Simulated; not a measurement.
Ru(C5H4Me)(CO)2(SiCl3) (C₈H₇Cl₃O₂RuSi), relaxed as a singlet with RKS PBE0-D4/def2-SVP, starting from the GFN2-xTB geometry. Force threshold 0.03 eV/Å.

In the def2 sets Ru takes a core potential; there is no spin–orbit coupling. The relaxation made no stability test and no search for a lower SCF solution.

Start:

```xyz
22

Ru    0.6289    0.0552   -0.3744
C    -1.2783   -0.9084    0.3807
C    -2.2957   -1.7768   -0.2936
C    -0.1911   -1.3561    1.1707
C     0.3944   -0.2268    1.8227
C    -0.3679    0.9137    1.4668
C    -1.3595    0.5133    0.5343
H    -2.7336   -1.2775   -1.1559
H    -3.0983   -2.0009    0.4122
H    -1.8562   -2.7180   -0.6181
H     0.0543   -2.3917    1.3678
H     1.1134   -0.2720    2.6308
H    -0.2815    1.8957    1.9118
H    -2.1911    1.1254    0.2072
C     0.1744    0.0115   -2.1752
O    -0.1806   -0.0756   -3.2596
C     2.1853   -0.8955   -0.7259
O     3.1019   -1.5552   -0.9086
Si    1.7667    2.1601   -0.5903
Cl    0.4452    3.7440   -0.7386
Cl    2.8853    2.5919    1.0963
Cl    3.0840    2.4435   -2.1609
```

Problem. Estimate the energy that the relaxation releases and the steps that it takes.

Solution. 5.7 kcal/mol, in 7 steps; 2.2 min on 4 threads of Arm Neoverse V2 on a shared host. No frequencies were taken in this run, so the end may be a saddle point.

Problem. Does the start keep its bonding?

Solution. By distances, no bond broke or formed. The bond that changes most is Ru1–Si19, from 2.40 to 2.33 Å (atoms count from 1).

Problem. Predict the relaxed structure.

Solution. 
```csv
atom,x (Å),y (Å),z (Å)
Ru1,0.5900,0.0125,-0.3239
C2,-1.3370,-0.9237,0.4587
C3,-2.3032,-1.7594,-0.3125
C4,-0.2485,-1.3876,1.2449
C5,0.3718,-0.2616,1.8846
C6,-0.3523,0.9039,1.5075
C7,-1.3829,0.5086,0.6074
H8,-2.6687,-1.2316,-1.2040
H9,-3.1770,-2.0013,0.3136
H10,-1.8465,-2.7050,-0.6345
H11,0.0584,-2.4280,1.3483
H12,1.2204,-0.2918,2.5663
H13,-0.1472,1.9215,1.8390
H14,-2.1126,1.1730,0.1459
C15,0.1728,0.0782,-2.1412
O16,-0.1375,0.1091,-3.2433
C17,2.2306,-0.8147,-0.6564
O18,3.2277,-1.3516,-0.8245
Si19,1.6819,2.0500,-0.5998
Cl20,0.3496,3.6455,-0.7892
Cl21,2.8593,2.5471,1.0503
Cl22,2.9509,2.2071,-2.2372
```
Bond lengths: 7 × C–Ru 1.87 to 2.28 Å; 6 × C–C 1.42 to 1.49 Å; 3 × Cl–Si 2.08 to 2.09 Å; 2 × C–O 1.14 to 1.15 Å; 1 × Ru–Si 2.33 Å; 7 × C–H 1.09 to 1.10 Å.
